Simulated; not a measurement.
Consider the substitution at a C–C bond: `CCC(=O)O` + `[OH][AlH2]` → `CC[O][AlH2]` + `O=CO`.

Isolated molecules relaxed with PBE0-D4/def2-TZVP; ΔE leaves out vibrations. CCSD(T)/CBS is the MP2 limit (def2-TZVPP, def2-QZVPP) plus CCSD(T) − MP2 in def2-TZVPP, frozen cores. This one scheme is used for every species. DFT in def2-TZVPP. HSE06 is defined as in plane-wave codes. Each species was taken in one conformer, which may not be the lowest.

`CCC(=O)O`:

```xyz
11

C    -0.076   -1.464   -0.187
C    -0.388   -0.008   -0.455
C     0.343    0.928    0.463
O     1.107    0.610    1.332
O     0.043    2.214    0.201
H    -0.346   -1.741    0.833
H     0.989   -1.665   -0.307
H    -0.628   -2.106   -0.876
H    -0.136    0.280   -1.481
H    -1.457    0.205   -0.351
H     0.550    2.748    0.828
```

`[OH][AlH2]`:

```xyz
5

O    -1.022    0.654    0.090
Al    0.293   -0.416    0.051
H    -0.977    1.555   -0.227
H     1.683    0.069   -0.535
H     0.023   -1.862    0.620
```

`CC[O][AlH2]`:

Z-matrix (Å, degrees):
```
C
C 1 1.512
H 1 1.092 2 110.4
H 1 1.093 2 110.6 3 120.1
H 1 1.093 2 110.8 3 -119.9
O 2 1.403 1 111.0 3 57.1
H 2 1.097 1 109.6 3 -62.6
H 2 1.100 1 109.8 3 -179.8
Al 6 1.687 2 133.7 1 115.7
H 9 1.585 6 118.7 2 0.6
H 9 1.577 6 116.4 2 -179.4
```

`O=CO`:

Cartesian coordinates in Å:
```
O -1.277 0.017 -0.392
C -0.270 -0.255 0.190
O 0.924 0.295 -0.041
H -0.188 -0.997 0.997
H 0.811 0.940 -0.755
```

```json
{"level": "r2SCAN-D4", "ΔE (kcal/mol)": "18.4"}
{"level": "HSE06-D4", "ΔE (kcal/mol)": "18.2"}
{"level": "CCSD/def2-SVP", "ΔE (kcal/mol)": "15.9"}
{"level": "CCSD(T)/def2-TZVPP", "ΔE (kcal/mol)": "18.3"}
```

Task: What does CCSD(T)/CBS give? (Best estimate.)

Result: the program gave: +19.1 kcal/mol. The listed levels differ from it by -0.7, -0.9, -3.2, -0.8 kcal/mol.

Task: What do rigid-rotor, harmonic-oscillator terms from PBE0-D4/def2-TZVP frequencies (298.15 K, 1 bar) make of the CCSD(T)/CBS value? (Estimate.)

Result: the program gave: ΔZPE = +0.3 kcal/mol, ΔH = +19.4 kcal/mol, ΔS = 8 J/(mol·K), ΔG = +18.8 kcal/mol.

Largest T1 diagnostic among the species: 0.016.

At CCSD(T), def2-SVP lies −3.3 kcal/mol from the extrapolated value and def2-TZVPP −0.8 kcal/mol. From PBE to PBE0 (25 % exact exchange), in def2-TZVPP and without D4, ΔE moves by +1.1 kcal/mol. Leaving LDA and LC-ωPBE aside and taking each functional with its dispersion term where it has one, the values, not all of them listed here, spread over 3.7 kcal/mol, from BLYP-D4 to PBE-QIDH. LDA lies +1.7 kcal/mol from PBE without D4.

CCSD(T)/CBS has its own doubt, a few kJ/mol and more with outer-core shells, so smaller differences from it don't rank the levels.

Wall-clock times of runs on species here (5 to 11 atoms): BLYP-D4/def2-TZVPP single point (4 runs), 0.55 to 3.1 s each on 2 to 4 threads; PBE0-D4/def2-TZVPP single point (4 runs), 0.7 to 3.9 s each on 2 to 4 threads; r2SCAN-D4/def2-TZVPP single point (4 runs), 1.3 to 7.5 s each on 2 to 4 threads; PBE0-D4/def2-TZVP relaxation (4 runs), 2.9 to 45 s each on 2 to 4 threads; CCSD(T)/def2-TZVPP single point (4 runs), 2.9 s to 2.6 min each on 2 to 4 threads; CCSD(T)/def2-QZVPP single point (2 runs), 30 s to 8 min each on 2 threads. They ran on AMD EPYC or Arm Neoverse V1 (where recorded). Some hosts were shared with other jobs. The program was a development build.
